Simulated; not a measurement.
Kinetic energies: the exact non-interacting value of the Kohn-Sham orbitals and orbital-free approximations, as 100 (|E| - |E exact|)/|E exact|, negative where the magnitude is too small. Species: Ra+ [Rn] 7s1; Mc [Rn] 5f14 6d10 7s2 7p3; Gd3+ [Xe] 4f7. All-electron calculation, non-relativistic Kohn-Sham, r2SCAN, spin-polarised, spherical densities, point nucleus; meta-GGA in the generalised Kohn-Sham scheme. Program: a radial shooting solver on a logarithmic mesh with Libxc functionals. Every spin shell is full or empty, so the densities are truly spherical. Functionals are evaluated on that one density, not self-consistently.

\begin{tabular}{lrrr}
functional & Ra+ & Mc & Gd3+ \\ \hline
exact (hartree) & 23093.8 & 43583.2 & 10819.6 \\
Thomas-Fermi & -4.46 & -4.10 & -4.98 \\
TF + vW & +29.84 & +27.23 & +33.34 \\
TF + vW/9 & -0.65 & -0.62 & -0.72 \\
TF + vW/5 & +2.40 & +2.17 & +2.68 \\
LC94 & +0.05 & +0.04 & 0.00 \\
APBEK & +0.07 & +0.05 & +0.04 \\
revAPBEK & +0.20 & +0.16 & +0.20 \\
Perdew 92 & -0.64 & -0.61 & -0.72 \\
Thakkar & -0.78 & -0.87 & -0.72 \\
Pearson & -0.79 & -0.73 & -0.91 \\
LKT & +15.38 & +13.90 & +17.40 \\
PG1 & +11.98 & +10.80 & +13.60 \\
DePristo-Kress & -0.18 & -0.20 & -0.19 \\
\end{tabular}

Timing: 3 timed runs behind this took 0.26 to 0.36 s of wall time each, on one thread (processor not recorded).
